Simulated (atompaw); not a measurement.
# Mg PAW (atompaw): all-electron and pseudo phase curves

atompaw 4.2.0.5 input, output lines left out:

```
Mg 12
GGA-PBESOL scalarrelativistic loggrid 1500 logderivrange -8 5 326
3 3 0 0 0 0
3 0 1.5
3 1 0.5
0 0 0
c
v
v
v
v
1
1.25 1.10 1.10 0.70
n
n
custom polynom2 7 10 vanderbiltortho sinc
2 0.5 troulliermartins
1.10
1.25
0.90
1.25
```

The phase is arctan(r·u′/u) with u = r·R(r), unwrapped; energies in Ry, scanned from -8 to 5 Ry. A pole is an energy at which the radial function vanishes at the test radius. The pseudo phase is shifted by a multiple of π to meet the all-electron one at the reference energy, and phase errors are pseudo minus all-electron; the curves can meet again beyond the range given. Levels narrower than the energy grid can be missing from the lists of poles.

```
channel  radius (bohr)  reference energy (Ry)  poles, all-electron  poles, pseudo  unbroken range about the reference energy with phases within 0.05 rad  phase error 1 Ry above the reference energy (rad)
      s           1.25                  -0.38                -4.79          -4.80                                                              below 4.2                                             -0.000
      p           1.25                  -0.13                -2.42          -2.43                                                              below 2.5                                             -0.002
```

A Bessel basis up to 400 Ry misses an occupied level by 0.31 Ry, so cutoffs and ghosts were not judged.

Phases in the s channel:

```
E (Ry)  all-electron  pseudo
 -8.00         0.995   0.990
 -7.76         0.929   0.923
 -7.52         0.835   0.830
 -7.28         0.697   0.691
 -7.04         0.481   0.475
 -6.80         0.142   0.136
 -6.56        -0.316  -0.319
 -6.32        -0.749  -0.750
 -6.08        -1.049  -1.049
 -5.84        -1.238  -1.238
 -5.60        -1.362  -1.362
 -5.36        -1.447  -1.447
 -5.12        -1.509  -1.509
 -4.88        -1.556  -1.557
 -4.64        -1.594  -1.594
 -4.40        -1.625  -1.625
 -4.16        -1.651  -1.651
 -3.92        -1.673  -1.674
 -3.68        -1.693  -1.694
 -3.44        -1.711  -1.711
 -3.20        -1.727  -1.727
 -2.96        -1.742  -1.742
 -2.72        -1.756  -1.757
 -2.48        -1.770  -1.770
 -2.24        -1.783  -1.783
 -2.00        -1.795  -1.796
 -1.76        -1.808  -1.808
 -1.52        -1.820  -1.820
 -1.28        -1.832  -1.833
 -1.04        -1.845  -1.845
 -0.80        -1.857  -1.857
 -0.56        -1.870  -1.870
 -0.32        -1.884  -1.884
 -0.08        -1.897  -1.897
  0.16        -1.912  -1.912
  0.40        -1.927  -1.927
  0.64        -1.943  -1.943
  0.88        -1.959  -1.960
  1.12        -1.977  -1.978
  1.36        -1.996  -1.997
  1.60        -2.017  -2.018
  1.84        -2.038  -2.041
  2.08        -2.062  -2.066
  2.32        -2.088  -2.094
  2.56        -2.117  -2.125
  2.80        -2.149  -2.159
  3.04        -2.184  -2.197
  3.28        -2.223  -2.240
  3.52        -2.266  -2.289
  3.76        -2.315  -2.345
  4.00        -2.370  -2.409
  4.24        -2.432  -2.484
  4.48        -2.503  -2.570
  4.72        -2.583  -2.668
  4.96        -2.673  -2.781
```

Time and hardware: the atompaw run behind this took 0.88 s of wall time on one thread (processor not recorded).
